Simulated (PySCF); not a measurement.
Several orderings of computed values.

Each SMILES stands for a single optimised conformer of the isolated species, non-relativistic unless stated; the electronic structure was computed with PySCF and density fitting.

Dipoles, sizes and rotational constants follow the conformer. The torsions of the flexible species, by atom-mapped SMILES:
- `[CH3:1][C@H:2]([SiH2:3][NH:4][SiH3:5])[CH:6]([F:7])[F:8]`: C1–C2–Si3–N4 66°, C2–Si3–N4–Si5 -175°, C1–C2–C6–F7 72°
- `[CH3:1]/[CH:2]=[CH:3]\[P:4]=[P:5]/[CH2:6][SiH3:7]`: C2–C3–P4–P5 86°, P4–P5–C6–Si7 -115°
- `[CH3:1][NH:2][SiH2:3][C@H:4]([CH3:5])/[C:6]([C:7]#[N:8])=[CH:9]/[F:10]`: C1–N2–Si3–C4 179°, N2–Si3–C4–C5 -164°, Si3–C4–C6–C7 -77°
- `[CH3:1][CH:2]([CH3:3])[n:4]1[n:5][c:6]([F:7])[cH:8][c:9]1[SiH3:10]`: C1–C2–N4–N5 -61°
- `[CH2:1]=[C:2]([CH3:3])[S:4][SiH2:5][NH:6][CH3:7]`: C1–C2–S4–Si5 0°, C2–S4–Si5–N6 -63°, S4–Si5–N6–C7 -178°

The conformers of `C1=CP1C1CCCCC1`, `CC1=C/C(=C/Cl)CCC1`, `CCO[Si@H](O)[SiH2][SiH2]P` and `C=P1(C2=CCCC2)CC1` aren't listed.

(1) Rank by HOMO energy, lowest first (PBE0/pcSseg-1 at GFN2-xTB geometries).
A. `C/C=C\P=P/C[SiH3]`
B. `C1=C(C#N)OC=C(C)O1`
C. `C1P(C=1)C1CCCCC1`
D. `C(/C([C@H]([SiH2]NC)C)=C\F)#N`
E. `C[C@H]([SiH2]N[SiH3])C(F)F`

(2) By how much do the two ends of that ranking differ?

(3) Rank by smallest rotational constant, highest first (GFN2-xTB).
A. `C[C@H]([SiH2]N[SiH3])C(F)F`
B. `CC1=COC(C#N)=CO1`
C. `C/C=C\P=P/C[SiH3]`
D. `CC(C)n1nc(F)cc1[SiH3]`

(4) Rank by HOMO–LUMO gap, highest first (PBE0/pcSseg-1 at GFN2-xTB geometries).
A. `CC1=COC(C#N)=CO1`
B. `C=C(C)S[SiH2]NC`
C. `CC1=C/C(=C/Cl)CCC1`
D. `CC(C)n1nc(F)cc1[SiH3]`
E. `CCO[Si@H](O)[SiH2][SiH2]P`
F. `C/C=C\P=P/C[SiH3]`
G. `C=P1(C2=CCCC2)CC1`
H. `C1=CP1C1CCCCC1`

(5) By how much do the two ends of that ranking differ?

(6) Rank by dipole moment, lowest first (PBE0/pcSseg-1 at GFN2-xTB geometries).
A. `C(=C\F)(/[C@@H](C)[SiH2]NC)C#N`
B. `C/C=C\P=P/C[SiH3]`
C. `CC(C)n1nc(F)cc1[SiH3]`
D. `CC1=COC(C#N)=CO1`
E. `[SiH2](SC(=C)C)NC`

(7) By how much do the two ends of that ranking differ?

## Answers

(1) E (-7.43 eV), A (-6.97 eV), D (-6.86 eV), C (-6.39 eV), B (-6.22 eV).

(2) By 1.21 eV, between `CC1=COC(C#N)=CO1` and `C[C@H]([SiH2]N[SiH3])C(F)F`.

(3) B (0.874 GHz), C (0.777 GHz), D (0.636 GHz), A (0.566 GHz).

(4) D (6.89 eV), E (6.73 eV), B (6.53 eV), H (6.12 eV), C (5.52 eV), G (5.08 eV), A (4.75 eV), F (4.47 eV).

(5) By 2.42 eV, between `CC(C)n1nc(F)cc1[SiH3]` and `C/C=C\P=P/C[SiH3]`.

(6) E (1.95 D), B (2.93 D), C (3.37 D), A (3.80 D), D (5.01 D).

(7) By 3.06 D, between `CC1=COC(C#N)=CO1` and `C=C(C)S[SiH2]NC`.

Timing: 10 timed runs behind this (PBE0/pcSseg-1 NMR shielding; inputs of 14 to 22 atoms) needed 23 s to 1.9 min of wall time each (median 50 s), on one thread of various AMD EPYC, Arm Neoverse and Intel Xeon processors (where recorded). Some hosts were shared, so the times are rough.
